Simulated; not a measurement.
Species: Rh3+. Configuration: [Kr] 4d5 5p1 (not the ground configuration). Calculated with a radial shooting solver on a logarithmic mesh with Libxc functionals: scalar-relativistic Kohn-Sham, PBEsol, spin-polarised, spherical densities, finite nucleus; open shells are filled with parallel spins first (spin-orbit coupling, left out, can overturn this in heavy ions); Fermi nuclear charge, rms radius 4.4945 fm.

X-ray form factor f0, the Fourier transform of the density (f0(0) = 42):

sin(theta)/lambda (1/angstrom)  f0 (electrons)
0.05                                    41.437
0.1                                     39.909
0.15                                    37.779
0.2                                     35.395
0.25                                    32.982
0.3                                     30.665
0.4                                     26.567
0.5                                     23.327
0.6                                     20.858
0.8                                     17.277
1                                       14.395
1.25                                    11.277
1.5                                      8.885
2                                        6.260

Run time: the calculation behind this took 0.37 s of wall time on one thread (processor not recorded).
